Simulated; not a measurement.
```yaml
crystal:
  periodic: [false, false, false]
  atoms:
    - {symbol: C, position_ang: [-2.964275, 1.236105, 0.411734]}
    - {symbol: Se, position_ang: [-2.192138, 0.212226, -1.070199]}
    - {symbol: Si, position_ang: [-0.440622, -0.716987, 0.022399]}
    - {symbol: Se, position_ang: [0.790748, -1.916383, -1.450047]}
    - {symbol: C, position_ang: [1.405984, -0.415617, -2.544860]}
    - {symbol: Se, position_ang: [0.741356, 0.953387, 1.008723]}
    - {symbol: C, position_ang: [1.903480, -0.216962, 2.064068]}
    - {symbol: H, position_ang: [-3.832766, 1.748689, 0.000871]}
    - {symbol: H, position_ang: [-2.246475, 1.961818, 0.785757]}
    - {symbol: H, position_ang: [-3.277693, 0.563868, 1.207547]}
    - {symbol: H, position_ang: [-0.853356, -1.698697, 1.062112]}
    - {symbol: H, position_ang: [0.595517, -0.052885, -3.172003]}
    - {symbol: H, position_ang: [2.215937, -0.798337, -3.162925]}
    - {symbol: H, position_ang: [1.772861, 0.377281, -1.895185]}
    - {symbol: H, position_ang: [2.612816, 0.430594, 2.576242]}
    - {symbol: H, position_ang: [2.433969, -0.898577, 1.402075]}
    - {symbol: H, position_ang: [1.315458, -0.769824, 2.793588]}
basis:
  gaussian: {orbitals: "6-31G*"}
hamiltonian: {xc: {name: B97}}
output: {forces: true}
```

```sh
$ dft run in.yaml --threads 4 --pin off --events-out ev --progress --plain --max-ram 46080MiB --backend cpu
```

Output, abridged:

```
Functional definition: B97
1904 factors; integrals over basis functions are off by at most 5.1e-4 eV
mean field evaluation 1: about -207160.2543 eV, gradient 5.5e1 eV
mean field evaluation 2: about -207155.5919 eV, gradient 6.7e1 eV
mean field evaluation 4: about -207167.2409 eV, gradient 2.4e0 eV
mean field evaluation 8: about -207167.4226 eV, gradient 3.2e-1 eV
mean field evaluation 16: about -207167.4228 eV, gradient 2.1e-4 eV
mean field -207167.42281697 eV, -7613.2623654009 hartree, gradient 4.0e-5 eV, S^2 0.000000; 0 other end points of the search recorded, 0 dependent functions left out
reference -207167.42284301 eV, -7613.2623663579 hartree; 72, 72 occupied and 117, 117 virtual orbitals, 1904 factors
Total energy: -207167.42284301 eV, -7613.2623663579 hartree
Atom 0 at    -2.964275     1.236105     0.411734 Å, force    -0.100998     0.112617     0.159699 eV/Å
Atom 1 at    -2.192138     0.212226    -1.070199 Å, force    -0.142234    -0.107411    -0.491554 eV/Å
Atom 2 at    -0.440622    -0.716987     0.022399 Å, force    -0.071940    -0.143876     0.117877 eV/Å
Atom 3 at     0.790748    -1.916383    -1.450047 Å, force     0.027749    -0.576155     0.035777 eV/Å
Atom 4 at     1.405984    -0.415617    -2.544860 Å, force     0.085272     0.159028    -0.135937 eV/Å
Atom 5 at     0.741356     0.953387     1.008723 Å, force    -0.073848     0.512456    -0.025850 eV/Å
Atom 6 at     1.903480    -0.216962     2.064068 Å, force     0.131212    -0.115960     0.128565 eV/Å
Atom 7 at    -3.832766     1.748689     0.000871 Å, force    -0.139452     0.090851    -0.033909 eV/Å
Atom 8 at    -2.246475     1.961818     0.785757 Å, force     0.064975     0.136363     0.081979 eV/Å
Atom 9 at    -3.277693     0.563868     1.207547 Å, force    -0.072029    -0.068767     0.147912 eV/Å
Atom 10 at    -0.853356    -1.698697     1.062112 Å, force    -0.019051    -0.043730     0.041361 eV/Å
Atom 11 at     0.595517    -0.052885    -3.172003 Å, force    -0.102639     0.081357    -0.124838 eV/Å
Atom 12 at     2.215937    -0.798337    -3.162925 Å, force     0.133195    -0.031783    -0.114062 eV/Å
Atom 13 at     1.772861     0.377281    -1.895185 Å, force     0.086979     0.142401     0.033398 eV/Å
Atom 14 at     2.612816     0.430594     2.576242 Å, force     0.128360     0.078411     0.095816 eV/Å
Atom 15 at     2.433969    -0.898577     1.402075 Å, force     0.121197    -0.118296    -0.053576 eV/Å
Atom 16 at     1.315458    -0.769824     2.793588 Å, force    -0.056749    -0.107505     0.137341 eV/Å
Dipole moment:     0.133361     0.165231     0.274835 e Å
```

It took 11 s on 4 threads of an AMD EPYC 7R13 on a shared host, with 1.1 GiB of host memory at the peak.
